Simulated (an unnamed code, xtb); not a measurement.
**Relative energy of two isomers of CH7BSeSi**

Structure X: `CB[Se][SiH3]`, a singlet. Structure Y: `B[Se][SiH2]C`, a singlet. Both are isolated molecules in the gas phase, relaxed with B3LYP-D3(BJ)/def2-SVP; the shapes shown needn't be the lowest conformers.

X (Å):

```xyz
11

C    -2.5750    0.5276   -0.8905
B    -1.1939    0.3794   -0.1738
Se   -1.0776    0.3825    1.7615
Si    1.2142    0.1359    1.9329
H    -3.4459    0.6279   -0.2260
H    -2.5419    1.4050   -1.5631
H    -2.7360   -0.3413   -1.5553
H    -0.1720    0.2614   -0.8058
H     1.5443    0.1207    3.3848
H     1.9076    1.2745    1.2704
H     1.6453   -1.1430    1.3047
```

Y (Å):

```xyz
11

C    -1.0005    2.4332    0.4286
B    -0.7049   -0.6933    2.6154
Se   -1.7501    0.7335    3.3542
Si   -0.6880    2.5016    2.2793
H     0.1991   -0.4729    1.8523
H    -0.9961   -1.8098    2.9526
H    -1.2598    3.7400    2.8796
H     0.7681    2.4315    2.5832
H    -2.0794    2.4778    0.2145
H    -0.6016    1.4982    0.0059
H    -0.5079    3.2805   -0.0765
```

Energies in hartree; the thermal terms are from B3LYP-D3(BJ)/def2-SVP harmonic frequencies (ideal gas, rigid rotor, one conformer each, 298.15 K, 1 atm) and include the zero-point energy:

```
                               X            Y
E, CCSD(T)/def2-SVP  −2755.651540  −2755.647966
    E, MP2/def2-SVP  −2755.582268  −2755.578903
  E, MP2/def2-TZVPP  −2756.166007  −2756.165607
  zero-point energy      0.075043      0.075795
       H(298 K) − E      0.083430      0.083976
       G(298 K) − E      0.042387      0.043636
```

Q: Correct the CCSD(T) difference for the basis set by the MP2 change, then work out ΔE, ΔE₀, ΔH and ΔG for X → Y in kcal/mol (1 Eh = 627.51 kcal/mol) and the equilibrium ratio [Y]/[X].

A: 1. Differences Y − X: CCSD(T) +0.003574, MP2 in the small set +0.003365, MP2 in the large set +0.000400 Eh.
2. ΔE = +0.003574 + (+0.000400 − (+0.003365)) = +0.000609 Eh = +0.38 kcal/mol.
3. ΔE₀ = ΔE + ΔZPE = +0.000609 + (+0.000752) Eh = +0.85 kcal/mol.
4. ΔH = ΔE + (+0.000546) Eh = +0.72 kcal/mol.
5. ΔG = ΔE + (+0.001249) Eh = +1.17 kcal/mol, so ΔS = (ΔH − ΔG)/T = −6.2 J/(mol K).
6. kT = 0.9442 mEh, so K = [Y]/[X] = exp(−ΔG/kT) = exp(−1.97) ≈ 0.14.

Structure X is favoured at this temperature. An error of 1 kcal/mol in ΔG would change K by a factor of 5.4. Mirror images and further conformers aren't counted.

As drawn, Y has 1 C–Si, 1 B–H in place of 1 C–B, 1 Si–H.

Other levels gave ΔE = +1.7 (GFN2-xTB); −0.3 (HF/STO-3G, GFN2-xTB geometries); +2.7 (r2SCAN-D4/def2-SVP, GFN2-xTB geometries); +2.0 (B3LYP-D3(BJ)/def2-SVP); +2.5 (HF/def2-SVP); +2.1 (MP2/def2-SVP); +2.2 (CCSD(T)/def2-SVP) kcal/mol. The correlated steps freeze 16 core orbitals; the filled d shell of Se is correlated, in a basis made for valence electrons. Programs: unnamed code, xtb 6.7.1.

Wall time of the runs with 11 atoms in the input: unnamed code (12 runs), 0.24 s to 2.7 min each. They ran on 2 threads of Arm Neoverse V1. The times give a sense of scale. The hosts were shared, and the unnamed code was a development build.
